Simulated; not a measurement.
Bh+, 106 electrons, occupied as [Rn] 5f14 6d4 7s2. Calculated with a radial shooting solver on a logarithmic mesh with Libxc functionals: Dirac Kohn-Sham, LDA (Slater exchange, Perdew-Wang correlation), spin-unpolarised, spherical densities, finite nucleus; open shells fill j = l - 1/2 first; Fermi nuclear charge, rms radius 5.97 fm (estimated from 0.836 A^(1/3) + 0.57 fm).

Normalised radial functions P(r) = r R(r) (large component), r in bohr:

r,6d5/2
0.0026,0.0001
0.003552,0.0003
0.004852,0.0008
0.006629,0.0018
0.009056,0.0042
0.01237,0.0092
0.0169,0.0194
0.02309,0.0386
0.03155,0.0708
0.0431,0.1157
0.05888,0.1591
0.08044,0.1633
0.1099,0.0802
0.1501,-0.0898
0.2051,-0.2253
0.2802,-0.1440
0.3828,0.1506
0.5229,0.3458
0.7144,0.1535
0.976,-0.3028
1.333,-0.6690
1.822,-0.7493
2.489,-0.5918
3.4,-0.3467
4.645,-0.1434
6.345,-0.0375
8.669,-0.0054

6d5/2 (empty): eigenvalue -12.039 eV, 3 radial nodes at r = 0.129, 0.331, 0.800 bohr, <r> = 2.14 bohr, 90 % of the charge inside 3.28 bohr.

Time and hardware: the run behind this needed 0.27 s of wall time on one thread (processor not recorded).
